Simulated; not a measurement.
A set of 12 reactions (ligand exchange), with CCSD(T)/CBS values in kJ/mol:

| reaction | ΔE |
| --- | --- |
| `[OH][Ga]([OH])[Cl]` + HBr → `[OH][Ga]([Cl])[Br]` + H₂O | -69.4 |
| `O[Si]([SiH3])(Cl)Br` + H₂S → `O[Si]([SiH3])(S)Cl` + HBr | 38.0 |
| `[CH3][Zn][CH2]F` + NH₃ → `[NH2][Zn][CH2]F` + CH₄ | -39.1 |
| `[AlH2][SiH2]CS[SiH3]` + NH₃ → `N[SiH2]CS[SiH3]` + `[AlH3]` | -5.7 |
| `F[SiH]([SiH3])Cl` + H–F → `F[SiH3]` + `F[SiH2]Cl` | -131.5 |
| `C=C(F)B[SiH3]` + `O[SiH3]` → `[SiH3]BO[SiH3]` + `C=CF` | -103.8 |
| `[OH][Zr]([F])([F])[SeH]` + H₂S → `[OH][Zr]([F])([F])[SH]` + H₂Se | 11.5 |
| `C[SiH2][NH][AlH2]` + HCl → `[AlH2][NH][SiH2]Cl` + CH₄ | -114.6 |
| `C[N](C)[AlH2]` + `F/C=C\S` → `F/C=C/[S][AlH2]` + `CNC` | -7.7 |
| `C[SiH2][NH][GeH3]` + CH₃SH → `C[S][GeH3]` + `C[SiH2]N` | -32.8 |
| `NB[SiH2][SiH3]` + `OCF` → `NBOCF` + `[SiH3][SiH3]` | -122.6 |
| `ClC[SiH2][TeH]` + `C=N` → `C=N[SiH2][TeH]` + `CCl` | -49.1 |

Isolated molecules relaxed with PBE0-D4/def2-TZVP; ΔE leaves out vibrations. CCSD(T)/CBS is the MP2 limit (def2-TZVPP, def2-QZVPP) plus CCSD(T) − MP2 in def2-TZVPP, frozen cores. This one scheme is used for every species. Double bonds are as drawn, so ΔE can hold a change between cis and trans. Functionals use def2-TZVPP. B3LYP here is the variant with VWN-RPA as its local correlation; programs differ in this. def2 core potentials past Kr. For Br, Ga, Ge, Se, Te, Zr outer-core shells are correlated without core-valence functions, which leaves a few kJ/mol of doubt a bond. Scalar relativity is left out up to krypton. Each species was taken in one conformer, which may not be the lowest. Close contacts that the SMILES don't draw, and that count in the energies: S···Al 2.52 Å in `[AlH2][SiH2]CS[SiH3]`.

(1) Give the mean, mean absolute and largest difference (level minus CCSD(T)/CBS, kJ/mol) for: PBE-D4, r2SCAN-D4, PBE0-D4, B3LYP-D4, ωB97X-V, ωB97M-V, PBE, PBE0, B3LYP, CCSD(T)/def2-TZVPP, MP2/def2-QZVPP, SCS-MP2/def2-QZVPP, MP2/CBS(def2), CCSD/CBS(def2). (Estimate.)

The largest T1 diagnostic in the set is 0.017, for `[OH][Zr]([F])([F])[SH]` (customary mark 0.02).

CCSD(T)/CBS is a level of theory with its own doubt, and the functionals carry their triple-zeta basis error, so these figures describe this set and don't rank the functionals.

## Answers

(1) The calculation gave: 
```tsv
level	mean	mean absolute	largest
PBE-D4	4.3	8.3	25.0
r2SCAN-D4	-0.9	3.3	7.3
PBE0-D4	2.0	6.6	18.1
B3LYP-D4	-1.3	3.3	10.5
ωB97X-V	-1.1	1.7	3.8
ωB97M-V	-2.0	2.6	-6.0
PBE	3.2	7.2	19.4
PBE0	1.0	5.4	12.9
B3LYP	-3.0	5.6	-14.5
CCSD(T)/def2-TZVPP	0.7	2.2	5.1
MP2/def2-QZVPP	-2.5	2.9	-8.4
SCS-MP2/def2-QZVPP	-3.3	5.1	-15.5
MP2/CBS(def2)	-2.7	3.4	-6.6
CCSD/CBS(def2)	-1.2	2.0	-7.3
```

Wall times of runs on species here (2 to 14 atoms): PBE-D4/def2-TZVPP single point (44 runs), 0.2 to 11 s each on 2 to 4 threads, plus one NVIDIA H100 GPU for one of the runs; B3LYP-D4/def2-TZVPP single point (44 runs), 0.25 to 15 s each on 2 to 4 threads, plus one NVIDIA H100 GPU for one of the runs; B97M-V/def2-TZVPP single point (34 runs), 0.45 to 20 s each on 2 to 4 threads; CCSD(T)/def2-QZVPP single point (15 runs), 0.75 to 28 s each on 2 to 4 threads, plus one NVIDIA H100 GPU for 2 of the runs; MP2/def2-QZVPP single point (27 runs), 3.6 to 58 s each on 2 to 4 threads, plus one NVIDIA H100 GPU for 2 of the runs; PBE0-D4/def2-TZVP vibrational analysis (34 runs), 0.8 s to 5.2 min each on 2 to 4 threads. They ran on various AMD EPYC, Arm Neoverse and Intel Xeon processors (where recorded). Some hosts and some GPUs were shared, and the program was a development build.
